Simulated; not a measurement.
Input (r2SCAN/def2-TZVP):

Input:
```yaml
crystal:
  periodic: [false, false, false]
  atoms:
    - {symbol: Os, position_ang: [-0.00000000, -0.00000000, -0.15871225]}
    - {symbol: O, position_ang: [0.00000000, 0.00000000, 1.50776638]}
basis:
  gaussian:
    orbitals: def2-TZVP
hamiltonian:
  xc: {name: r2SCAN}
magnetization: {spin_polarized: true, initial_magnetization: 2}
relax: {f_tol: 0.003, max_steps: 100}
```

Output:

```
Functional definition: r2SCAN
integrals: 0.02 GiB planned
503 factors; their error is unknown
mean field: 0.21 GiB planned
mean field evaluation 1: about -4505.9165 eV, gradient 4.1e1 eV
mean field evaluation 2: about -4377.7947 eV, gradient 1.6e2 eV
mean field evaluation 4: about -4511.6595 eV, gradient 1.7e1 eV
mean field evaluation 8: about -4512.9364 eV, gradient 1.4e-1 eV
mean field evaluation 16: about -4512.9372 eV, gradient 8.5e-4 eV
mean field evaluation 32: about -4512.9954 eV, gradient 3.0e-1 eV
mean field evaluation 64: about -4511.2595 eV, gradient 1.4e1 eV
mean field evaluation 96: about -4512.7838 eV, gradient 1.5e0 eV
mean field evaluation 128: about -4512.3620 eV, gradient 1.1e-1 eV
mean field evaluation 160: about -4512.5652 eV, gradient 5.4e0 eV
mean field evaluation 192: about -4512.9454 eV, gradient 1.7e0 eV
mean field -4512.99704554 eV, -165.8495824043 hartree, gradient 1.3e-5 eV, S^2 2.436148; 20 other end points of the search recorded, 0 dependent functions left out
the calculation of the forces begins
reference -4512.99706046 eV, -165.8495829526 hartree; 13, 11 occupied and 58, 60 virtual orbitals, 503 factors
relax step   1: F+E_penalty+E_count = -4512.99704554 eV  Δ(F+E_penalty+E_count) = +0.000e0 eV  max|allowed force component| = 4.327e-1 eV/Å  Δτ_max = 0.0000 Å  (793 SCF iters, accepted)
these checks for a lower state are left out or cut short: starts, cluster_reference, orbital_swaps, neighbouring_geometries, increment
integrals: 0.02 GiB planned
503 factors; their error is unknown
mean field: 0.21 GiB planned
mean field -4512.99864945 eV, -165.8496413470 hartree, gradient 6.4e-6 eV, S^2 2.448695; 0 other end points of the search recorded, 0 dependent functions left out
the calculation of the forces begins
reference -4512.99866437 eV, -165.8496418951 hartree; 13, 11 occupied and 58, 60 virtual orbitals, 503 factors
relax step   2: F+E_penalty+E_count = -4512.99864945 eV  Δ(F+E_penalty+E_count) = -1.604e-3 eV  max|allowed force component| = 8.304e-2 eV/Å  Δτ_max = 0.0031 Å  (63 SCF iters, accepted)
these checks for a lower state are left out or cut short: starts, cluster_reference, orbital_swaps, neighbouring_geometries, increment
integrals: 0.02 GiB planned
503 factors; their error is unknown
mean field: 0.21 GiB planned
mean field evaluation 224: about -4512.9987 eV, gradient 1.4e-5 eV
mean field -4512.99871227 eV, -165.8496436554 hartree, gradient 1.4e-5 eV, S^2 2.451665; 0 other end points of the search recorded, 0 dependent functions left out
the calculation of the forces begins
reference -4512.99872718 eV, -165.8496442034 hartree; 13, 11 occupied and 58, 60 virtual orbitals, 503 factors
relax step   3: F+E_penalty+E_count = -4512.99871227 eV  Δ(F+E_penalty+E_count) = -6.281e-5 eV  max|allowed force component| = 9.091e-4 eV/Å  Δτ_max = 0.0007 Å  (67 SCF iters, accepted)
integrals: 0.02 GiB planned
503 factors; their error is unknown
mean field: 0.21 GiB planned
mean field evaluation 256: about -4512.9650 eV, gradient 7.5e-1 eV
mean field evaluation 288: about -4512.1779 eV, gradient 8.2e-1 eV
mean field evaluation 320: about -4512.9338 eV, gradient 1.9e-3 eV
mean field evaluation 352: about -4512.3580 eV, gradient 1.7e0 eV
mean field evaluation 384: about -4512.5762 eV, gradient 5.3e0 eV
mean field evaluation 416: about -4512.8153 eV, gradient 8.6e-1 eV
mean field -4512.99871227 eV, -165.8496436554 hartree, gradient 1.4e-5 eV, S^2 2.451665; 23 other end points of the search recorded, 0 dependent functions left out
the calculation of the forces begins
reference -4512.99872718 eV, -165.8496442034 hartree; 13, 11 occupied and 58, 60 virtual orbitals, 503 factors
Total energy: -4512.99872718 eV, -165.8496442034 hartree
Atom 0 at    -0.000000     0.000000    -0.162583 Å, force     0.000001    -0.000000    -0.000909 eV/Å
Atom 1 at     0.000000    -0.000000     1.511638 Å, force    -0.000001     0.000000     0.000909 eV/Å
Dipole moment:     0.028566     0.000000    -0.514014 e Å
```

The spin state was set by rule; other spins were not relaxed.

The determinant is spin-contaminated: <S^2> is 2.45 against 2.00 for a pure state. It also breaks the molecule's axial symmetry: the dipole component across the bond (0.029 e Å) is an artefact of this broken-symmetry solution, not a property of OsO.
